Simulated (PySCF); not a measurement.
Mean polarisability (bohr³) of eight compounds of closed-shell metals: PBE beside CAM-B3LYP, computed with PySCF for isolated molecules in the bases named; differences from unrounded values. The eight are the first of their class met in an unordered collection, after screening for sound electronic states; none was chosen by its value. Each molecule has one DFT geometry for both levels.

```tsv
molecule	basis	CAM-B3LYP
Ga(H)2(OH)(MeCN) (C₂H₆GaNO), SMILES C(C)#N.[OH][GaH2] (of its parts, which are bonded in the computed structure), neutral, multiplicity 1	def2-TZVP	63.1
Al(AsH2)(OH)2 (AlAsH₄O₂), SMILES [OH][Al]([OH])[AsH2]	def2-TZVP	61.5
Ga(H)(Cl)2(NH3) (Cl₂GaH₄N), SMILES N.[Cl][GaH][Cl] (of its parts, which are bonded in the computed structure), neutral, multiplicity 1	def2-TZVP	60.0
C2H3ClFGa, SMILES C=[CH][Ga]([F])[Cl]	def2-TZVP	58.4
Ga(H)(F)(Et) (C2H6FGa), SMILES C[CH2][GaH][F]	def2-TZVP	51.4
Al(Cl)(OMe)(SeH) (CH4AlClOSe), SMILES C[O][Al]([Cl])[SeH]	def2-TZVP	76.1
C₃H₈Be, SMILES [CH3][Be][CH2]C	def2-TZVP	52.2
Ga(All)(H)2 (C₃H₇Ga), SMILES C=C[CH2][GaH2]	def2-TZVP	68.0
```

Task: Estimate the PBE values and say how PBE differs from CAM-B3LYP over the set. (Estimate from the structure and the level; the computed values follow.)

Result: 
```tsv
molecule	PBE	difference
Ga(H)2(OH)(MeCN) (C₂H₆GaNO), SMILES C(C)#N.[OH][GaH2] (of its parts, which are bonded in the computed structure), neutral, multiplicity 1	68.1	5.0
Al(AsH2)(OH)2 (AlAsH₄O₂), SMILES [OH][Al]([OH])[AsH2]	65.6	4.0
Ga(H)(Cl)2(NH3) (Cl₂GaH₄N), SMILES N.[Cl][GaH][Cl] (of its parts, which are bonded in the computed structure), neutral, multiplicity 1	63.5	3.5
C2H3ClFGa, SMILES C=[CH][Ga]([F])[Cl]	61.5	3.0
Ga(H)(F)(Et) (C2H6FGa), SMILES C[CH2][GaH][F]	54.1	2.7
Al(Cl)(OMe)(SeH) (CH4AlClOSe), SMILES C[O][Al]([Cl])[SeH]	81.0	4.9
C₃H₈Be, SMILES [CH3][Be][CH2]C	54.9	2.7
Ga(All)(H)2 (C₃H₇Ga), SMILES C=C[CH2][GaH2]	71.1	3.2
```
PBE lies below CAM-B3LYP in 0 and above it in 8 of the eight; the mean signed difference is 3.6 and the largest 5.0 bohr³.
